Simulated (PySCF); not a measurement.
## Working out the excitation energy of Al

Al [Ne] 3s2 3p1 (2P) → Al [Ne] 3s1 3p1 3d1 (high-spin determinant). Computed with PySCF 2.14 in x2c-TZVPPall with one added diffuse shell each of s, p, d type (6s6p4d1f, 51 functions), with the spin-free X2C one-electron Hamiltonian (Gaussian nucleus). Frozen: [Ne]. Energies in hartree (1 hartree = 27.21139 eV):

| part | Al (lower) | Al (upper) |
| --- | --- | --- |
| UHF | -242.310246 | -242.026490 |
| CCSD correlation | -0.050773 | -0.016963 |
| (T) | -0.001153 | -0.003734 |

Question: What does Hartree-Fock give?

Answer: (-242.026490) − (-242.310246) = 0.283756 hartree = 7.721 eV.

Question: What do CCSD and CCSD(T) give?

Answer: The CCSD correlation energies differ by 0.033810 hartree = 0.920 eV and the triples by -0.002581 hartree = -0.070 eV, so CCSD gives 8.641 eV and CCSD(T) 8.571 eV.

One determinant mixes LS terms, so it does not stand for a single term.

The upper state lies above the first ionisation limit, but in LS coupling its spin forbids autoionisation to the ground ion.

The coupled-cluster amplitudes are large, so a single reference is strained.

Run times: of two of the runs behind this (PySCF), the shorter took 0.91 s of wall time and the longer 1.2 s, on one thread of Arm Neoverse V1. The hosts were shared, so the times are rough. Work shared with other runs, such as the integrals, isn't counted.
